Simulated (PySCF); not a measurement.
This PySCF input asks for the NMR shieldings of SMILES COB(C[AsH2])OC, C3H10AsBO2; the geometry comes from GFN2-xTB.

```python
import basis_set_exchange as bse
import numpy as np
from pyscf import gto, dft
from pyscf.prop import nmr

atoms = """
C    -1.110758    2.208563    0.754164
O    -0.026640    1.383394    0.382701
B    -0.123000    0.041967    0.206622
C     1.245523   -0.634027   -0.233214
As    2.587425    0.820375   -0.337598
O    -1.318754   -0.565300    0.418643
C    -1.544889   -1.940257    0.249853
H    -0.803187    2.817056    1.606126
H    -1.979858    1.606947    1.020561
H    -1.359571    2.864132   -0.083114
H     1.158944   -1.104451   -1.217209
H     1.577384   -1.412433    0.457474
H     3.787977   -0.117251   -0.352224
H     2.758165    0.946143    1.146892
H    -1.896230   -2.134974   -0.767521
H    -2.319081   -2.241565    0.957737
H    -0.640449   -2.526290    0.429660
"""
names = dict.fromkeys(["C", "O", "B", "As", "H"], "pcSseg-1")
basis = {el: gto.basis.parse(bse.get_basis(n, elements=[el], fmt="nwchem")) for el, n in names.items()}
mol = gto.M(atom=atoms, basis=basis, charge=0, verbose=0)
mf = dft.RKS(mol, xc="PBE0")
mf.grids.level = 2
mf.grids.alignment = dft.numint.BLKSIZE   # the property module wants whole blocks of grid points
mf.conv_tol = 1e-9
mf.kernel()

calc = nmr.RKS(mf)   # GIAO
C = mf.mo_coeff
Co = C[:, mf.mo_occ > 0]
resp = mf.gen_response(singlet=True, hermi=2)
def vind(x):   # induced exchange potential for any number of trial vectors
    d = np.einsum("pi,xij,qj->xpq", C, 2 * x.reshape(-1, C.shape[1], Co.shape[1]), Co, optimize=True)
    return np.einsum("xpq,pi,qj->xij", resp(d - d.transpose(0, 2, 1)), C, Co, optimize=True).ravel()
mo1, _ = nmr.rhf.solve_mo1(calc, with_cphf=vind)
sigma = calc.kernel(mo1)
for i, s in enumerate(sigma):   # ppm
    w = np.linalg.eigvalsh((s + s.T) / 2)
    print("%2d %-2s iso %8.1f  s11 %8.1f  s22 %8.1f  s33 %8.1f" % (i, mol.atom_pure_symbol(i), w.mean(), *w))
```

**Question.** What are the results?

**Answer.** 
```
 0 C  iso    134.5  s11    102.0  s22    116.5  s33    184.9
 1 O  iso    217.3  s11    105.5  s22    222.5  s33    323.9
 2 B  iso     71.8  s11     57.6  s22     73.3  s33     84.6
 3 C  iso    187.5  s11    177.6  s22    188.5  s33    196.4
 4 As iso   1738.5  s11   1584.3  s22   1710.1  s33   1921.2
 5 O  iso    230.9  s11     54.0  s22    289.2  s33    349.6
 6 C  iso    131.6  s11    104.8  s22    107.6  s33    182.5
 7 H  iso     28.1  s11     23.5  s22     26.1  s33     34.7
 8 H  iso     27.1  s11     21.9  s22     27.1  s33     32.4
 9 H  iso     28.1  s11     23.7  s22     25.7  s33     34.9
10 H  iso     31.4  s11     25.3  s22     30.2  s33     38.8
11 H  iso     30.1  s11     22.7  s22     29.9  s33     37.8
12 H  iso     28.6  s11     21.1  s22     24.2  s33     40.5
13 H  iso     28.9  s11     21.7  s22     25.2  s33     39.7
14 H  iso     27.8  s11     23.9  s22     25.3  s33     34.3
15 H  iso     27.8  s11     23.5  s22     25.7  s33     34.1
16 H  iso     27.8  s11     23.2  s22     27.6  s33     32.5
```

These numbers come from an equivalent density-fitted implementation of the same equations, which agrees with the script to about 0.01 ppm for H and up to a few tenths of a ppm for heavy atoms, so last digits may differ.

Relativistic effects, spin–orbit coupling among them, are left out; they matter for As and for the light atoms bonded to it.

Size and cost of the density-fitted run: 193 basis functions, 68 s wall time on 1 thread of an Arm Neoverse N1, shared host; peak memory 0.77 GiB.
